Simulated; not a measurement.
Reactions of C4H7AlO (`C#CO[CH2][AlH][CH3]`).

Isolated molecules relaxed with PBE0-D4/def2-TZVP; ΔE leaves out vibrations. CBS: MP2 limit from def2 TZ/QZ plus the TZ coupled-cluster correction, frozen cores. This one scheme is used for every species, atoms too. DFT in def2-TZVPP. Open shells (•) are unrestricted, without spin–orbit coupling. Spin–orbit coupling would lower the free atoms: a little for Al, C, O. def2 core potentials past Kr. Bonds to Ga, Ge, Te are less sure, by a few kJ/mol each and by 10 to 20 or more in all where they break to atoms, as the def2 sets lack core-valence functions. Scalar relativity is left out up to krypton. One conformer a species, not always the lowest.

```json
{"reaction": "`C#CO[CH2][AlH][CH3]` + `C[CH2][GeH3]` → `[CH3][AlH][CH2][GeH3]` + `C#COCC`", "ωB97X-V (kJ/mol)": "-14", "CCSD(T)/CBS(def2) (kJ/mol)": "-17"}
{"reaction": "`C#CO[CH2][AlH][CH3]` → `C#C[O][AlH][CH3]` + `[CH2]` (triplet)", "ωB97X-V (kJ/mol)": "264", "CCSD(T)/CBS(def2) (kJ/mol)": "247"}
{"reaction": "`C#CO[CH2][AlH][CH3]` → `C=C(C)[CH]1[O][AlH]1`", "ωB97X-V (kJ/mol)": "-134", "CCSD(T)/CBS(def2) (kJ/mol)": "-139"}
{"reaction": "`C#CO[CH2][AlH][CH3]` + `[SiH3]S` → `[CH3][AlH][S][SiH3]` + `C#COC`", "ωB97X-V (kJ/mol)": "-111", "CCSD(T)/CBS(def2) (kJ/mol)": "-115"}
{"reaction": "`C#CO[CH2][AlH][CH3]` + H–F → `C#COCF` + `[CH3][AlH2]`", "ωB97X-V (kJ/mol)": "77", "CCSD(T)/CBS(def2) (kJ/mol)": "94"}
{"reaction": "`C#CO[CH2][AlH][CH3]` → Al• + 4 C• + 7 H• + O•", "ωB97X-V (kJ/mol)": "4998", "CCSD(T)/CBS(def2) (kJ/mol)": "4988"}
{"reaction": "`C#CO[CH2][AlH][CH3]` + H₂O → `C#CO[CH2][AlH][OH]` + CH₄", "ωB97X-V (kJ/mol)": "-143", "CCSD(T)/CBS(def2) (kJ/mol)": "-140"}
{"reaction": "`C#CO[CH2][AlH][CH3]` + `[SiH3][TeH]` → `[CH3][AlH][Te][SiH3]` + `C#COC`", "ωB97X-V (kJ/mol)": "-110", "CCSD(T)/CBS(def2) (kJ/mol)": "-119"}
{"reaction": "`C#CO[CH2][AlH][CH3]` + H₂S → `[CH3][AlH][SH]` + `C#COC`", "ωB97X-V (kJ/mol)": "-105", "CCSD(T)/CBS(def2) (kJ/mol)": "-108"}
{"reaction": "`C#CO[CH2][AlH][CH3]` + `[OH][Ga]([Cl])[Cl]` → `C#CO[CH2][AlH][OH]` + `[CH3][Ga]([Cl])[Cl]`", "ωB97X-V (kJ/mol)": "-86", "CCSD(T)/CBS(def2) (kJ/mol)": "-92"}
```

Largest T1 diagnostic: 0.018, for Al•.

Wall times of runs on species here (2 to 13 atoms): PBE0-D4/def2-TZVPP single point (22 runs), 0.15 to 6 s each; wB97X-V/def2-TZVPP single point (22 runs), 0.4 to 15 s each; PBE0-D4/def2-TZVP relaxation (22 runs), 0.6 to 62 s each; PBE0-D4/def2-TZVP vibrational analysis (15 runs), 0.8 s to 3.7 min each; CCSD(T)/def2-TZVPP single point (22 runs), 0.25 s to 17 min each. They ran on 2 to 4 threads of various AMD EPYC, Arm Neoverse and Intel Xeon processors (where recorded). Some hosts were shared, and the program was a development build.
